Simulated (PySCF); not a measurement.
How methods differ on the ionisation energy of Np⁵⁶⁺

Np⁵⁶⁺ [Kr] 4d1 (2D) → Np⁵⁷⁺ [Kr] (1S), as a difference of total energies. Calculation: PySCF 2.14, in an uncontracted even-tempered set (18 s from 8 bohr⁻², ratio 2.5; 14 p from 10 bohr⁻², ratio 2.5; 8 d from 10 bohr⁻², ratio 2.5; 4 f from 42 bohr⁻², ratio 2.7; 3 g from 63 bohr⁻², ratio 2.7); scalar relativity by spin-free X2C-1e. Correlated levels: outer shells: [Ar] 3d10 frozen; virtual orbitals above 40 to 60 times the deepest correlated orbital energy dropped. The calculations carry no spin-orbit coupling.

```csv
method,ionisation energy (eV)
UHF,3375.9
LDA,3379.0
PBE,3379.3
PBE0,3378.9
r2SCAN,3378.2
MP2 (outer shells),3375.7
SCS-MP2 (outer shells),3375.7
```

A first-order spin-orbit estimate (lowest level to lowest level, LS coupling) adds 37.809 eV.

Breit and QED terms and the two-electron picture change are absent.

First order in ζ underestimates the shift of j = l − 1/2 levels at high Z.

For comparison: 3413 ± 5 eV (theoretical estimate listed by NIST; NIST Atomic Spectra Database, ionization energies).
